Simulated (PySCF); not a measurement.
Match the calculated data to a structure.

All candidates are C3H12OSi2.

- Dipole: 1.68 D [CAM-B3LYP/def2-SVPD]
- Triplet: lowest triplet excitation (Tamm–Dancoff): 7.06 eV [TDA CAM-B3LYP/def2-SVPD]
- Rotational structure: rotational constants A, B, C: 3.065, 1.319, 0.980 GHz [PBE0-D3(BJ)/def2-SVP]
- Polarisability: 98.3 au [CAM-B3LYP/def2-SVPD]
- 13C NMR: chemical shifts (computed TMS as zero) by class: 74.7 (1 C), 59.3 (1 C), 3.1 (1 C) ppm [GIAO CAM-B3LYP/pcSseg-1]
- NMR, other nuclei: isotropic shieldings of nuclei other than C and H, by class: 302 (1 O), 409 (2 Si) ppm [GIAO CAM-B3LYP/pcSseg-1]

Gas-phase values; electronic properties from PySCF, density fitting. Levels stand in brackets. The structure is a single PBE0-D3(BJ)/def2-SVP conformer in the gas phase; no vibrational or solvent corrections. Each NMR value is the plain mean over a class of atoms that symmetry, rotation or inversion makes alike.

Question: Which candidate is it?
A. `CCC[SiH2]O[SiH3]`
B. `COCC([SiH3])[SiH3]`
C. `CC(C)[SiH2]O[SiH3]`

Answer: B. It is `COCC([SiH3])[SiH3]`. Numbering: `[CH3:1][O:2][CH2:3][CH:4]([SiH3:5])[SiH3:6]`. Its formula, C3H12OSi2, gives 0 degrees of unsaturation, so no ring and no π bond. 3 carbons fall into 3 classes; from least to most shielded: sp3 carbon bound to oxygen [C3] (74.7 ppm), methoxy carbon [C1] (59.3 ppm), sp3 carbon bound to silicon [C4] (3.1 ppm). The other shieldings belong to: 302 ppm, ether oxygen [O2]; 409 ppm, SiH3 silicon [Si5/Si6]. The optimised geometry has point group C1 and is an asymmetric top.

The others, at the same levels:
- `CCC[SiH2]O[SiH3]` fails: its computed static isotropic polarisability is 94.3 au (against 98.3 au), rotational constant A is 9.824 GHz (against 3.065 GHz) and smallest rotational constant is 0.664 GHz (against 0.980 GHz).
- `CC(C)[SiH2]O[SiH3]` fails: its computed lowest triplet excitation (Tamm–Dancoff) is 6.83 eV (against 7.06 eV), static isotropic polarisability is 93.3 au (against 98.3 au) and rotational constant A is 4.450 GHz (against 3.065 GHz).

Each candidate is one conformer, not necessarily the lowest. Dipoles, sizes and rotational constants follow the conformer. The torsions of the flexible species, by atom-mapped SMILES:
- `[CH3:1][O:2][CH2:3][CH:4]([SiH3:5])[SiH3:6]`: C1–O2–C3–C4 176°, O2–C3–C4–Si5 -46°
- `[CH3:1][CH2:2][CH2:3][SiH2:4][O:5][SiH3:6]`: C1–C2–C3–Si4 180°, C2–C3–Si4–O5 179°, C3–Si4–O5–Si6 -173°
- `[CH3:1][CH:2]([CH3:3])[SiH2:4][O:5][SiH3:6]`: C1–C2–Si4–O5 57°

Wall-clock times with 18 atoms in the input: CAM-B3LYP/pcSseg-1 NMR shielding, 30 s; PBE0-D3(BJ)/def2-SVP geometry optimisation (3 runs), 78 to 96 s each; TDDFT CAM-B3LYP/def2-SVPD (3 runs), 4.1 to 4.8 min each. They ran on one thread of AMD EPYC or Arm Neoverse V2 (where recorded). Each time covers all that its run computed. Some hosts were shared with other jobs.
